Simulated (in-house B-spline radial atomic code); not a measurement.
P³⁺. Computed with a B-spline radial atomic code. Model: all-electron spherical atom, spin shells full or empty, radial basis limit, no spin-orbit coupling: exact exchange with a local potential (Slater, KLI or optimised effective potential, whose far tail is KLI's), no correlation.

The run also made RPA and GW results, which its time includes.

The Slater potential averages the orbital exchange potentials with the orbital densities as weights, KLI adds orbital constants, and the optimised effective potential minimises the exact-exchange energy among local potentials. So their energies lie above Hartree-Fock in the order OEP, KLI, Slater. All fall off as −1/r, unlike LDA and GGA exchange.

Command:
```bash
python run_gw.py task.json out
```
Settings (nuclear radius in fm, other lengths in bohr, energies in hartree):
```
Z                      15
electrons              12
configuration          [Ne] 3s2
hamiltonian            x2c
method                 kli
lmax                   9
rms_radius             3.1889
spin_polarised         False
box_radius             14.14
intervals              103
ion_configuration      [Ne] 3s1
```

Run time, properties included: 11 s on 1 thread of Arm Neoverse N1 (shared host).

Given: hamiltonian one-electron scalar X2C; mean-field start exchange-only KLI.

Computed: energy above Hartree-Fock 4.5403 millihartree.

```tsv
radius (bohr)	r times exchange potential (hartree bohr)
0.00333	-0.03988
0.00405	-0.048452
0.00491	-0.058652
0.00596	-0.071047
0.00723	-0.085926
0.00878	-0.10389
0.0107	-0.12583
0.0129	-0.15046
0.0157	-0.18093
0.019	-0.21544
0.0231	-0.25604
0.028	-0.30101
0.034	-0.35061
0.0413	-0.40281
0.0501	-0.4542
0.0608	-0.50095
0.0738	-0.53738
0.0896	-0.5572
0.109	?
0.132	-0.53625
0.16	-0.52438
0.194	-0.56583
0.236	-0.67554
0.286	?
0.348	-0.93651
0.422	-1.024
0.512	-1.0552
0.621	-1.0168
0.754	-0.90752
0.915	-0.7568
1.11	-0.69295
1.35	-0.78453
1.64	-0.88933
1.98	-0.95227
2.41	-0.98452
2.92	-0.9963
3.55	-0.99945
```

Question: What belongs in the row 0.109?

Answer: r times exchange potential (hartree bohr): -0.55555.

Question: What belongs in the row 0.286?

Answer: r times exchange potential (hartree bohr): -0.81033.

| occupied | level (hartree) | Hartree-Fock level (hartree) |
| --- | --- | --- |
| 1s | -78.253 | -81.669 |
| 2s | -8.1102 | -8.9765 |
| 2p | ? | ? |
| 3s | -1.8359 | -1.8375 |

Question: What belongs in the row 2p?

Answer: level (hartree): -6.2834; Hartree-Fock level (hartree): -6.8214.

| empty | level (hartree) |
| --- | --- |
| 3p | -1.4628 |
| 3d | -0.97328 |
| 4s | ? |
| 4p | -0.70519 |

Question: What belongs in the row 4s?

Answer: level (hartree): -0.8259.

The highest level, 3s, differs from Hartree-Fock by +0.041 eV and the deepest, 1s, by +92.9 eV: a local potential can match the highest level but can't give each shell its own exchange.
